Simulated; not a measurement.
C$_{2}$H$_{5}$AlFN, SMILES `C[C]1(F)[NH][AlH]1` at its PBE0-D4/def2-TZVP geometry, where that method's forces vanish. Charge 0, multiplicity 1.

```xyz
10

C     1.1472   -0.4738   -0.5727
C    -0.2355    0.0616   -0.3555
F    -0.6210    0.6746   -1.5665
N    -0.4513    0.9407    0.7726
Al   -1.6306   -0.3253    0.9246
H     1.8325    0.3493   -0.8140
H     1.5125   -0.9776    0.3230
H     1.1640   -1.1804   -1.4040
H     0.1181    1.7665    0.8975
H    -2.8359   -0.8356    1.7950
```

**Question.** What forces (eV/Å) does ωB97M-V/def2-TZVPP give on these atoms? (An estimate is asked.)

**Answer.** The calculation gave: 
```
C1   0.224 -0.029 -0.046
C2  -0.136 -0.323  0.108
F3  -0.048  0.127 -0.193
N4   0.030  0.226  0.191
Al5 -0.118 -0.026  0.064
H6  -0.054 -0.057  0.021
H7  -0.029  0.036 -0.061
H8  -0.009  0.055  0.067
H9  -0.020 -0.057 -0.026
H10  0.160  0.050 -0.124
```

Wall times of runs on this molecule (10 atoms): PBE0-D4/def2-TZVPP single point, 2.2 s; wB97M-V/def2-TZVPP single point, 8.5 s; PBE0-D4/def2-TZVP relaxation, 17 s. They ran on 4 threads of Arm Neoverse V2. The hosts were shared, and the program was a development build.
